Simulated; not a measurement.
Gas-phase electronic energies from the program, PBE0-D4/def2-TZVP geometries. CBS: MP2 limit from def2 TZ/QZ plus the TZ coupled-cluster correction, frozen cores. Functionals use def2-TZVPP. B3LYP here is the variant with VWN-RPA as its local correlation; programs differ in this. def2 core potentials past Kr. For Ga, In outer-core shells are correlated without core-valence functions, which leaves a few kJ/mol of doubt a bond. Scalar relativity is left out up to krypton. One conformer a species, not always the lowest.

Consider the redistribution: `C[O][In]([CH3])[NH2]` + `[OH][Ga]([OH])[CH2]F` → `C[O][In]([NH2])[F]` + `C[CH2][Ga]([OH])[OH]`.

| level | ΔE (kcal/mol) |
| --- | --- |
| PBE-D4 | -29.4 |
| r2SCAN-D4 | -30.6 |
| B3LYP-D4 | -29.6 |
| ωB97M-V | -29.4 |
| B2PLYP | -30.6 |
| PBE0 | -29.4 |
| B3LYP | -29.5 |
| MP2/CBS(def2) | -33.3 |

What does CCSD(T)/CBS give? (Estimate.)

The calculation gave: -31.9 kcal/mol. The listed levels differ from it by 2.5, 1.3, 2.3, 2.5, 1.3, 2.5, 2.4, -1.4 kcal/mol.

Largest T1 diagnostic among the species: 0.016.

CCSD(T)/CBS has its own doubt, a few kJ/mol and more with outer-core shells, so smaller differences from it don't rank the levels.

Wall-clock times of runs on species here: PBE0-D4/def2-TZVP vibrational analysis (3 runs), 1.7 to 2.8 min each. They ran on 2 to 4 threads of AMD EPYC 7R13 or Arm Neoverse V2, plus one NVIDIA H100 GPU for 2 of the runs. Shared hosts and GPUs; development build.
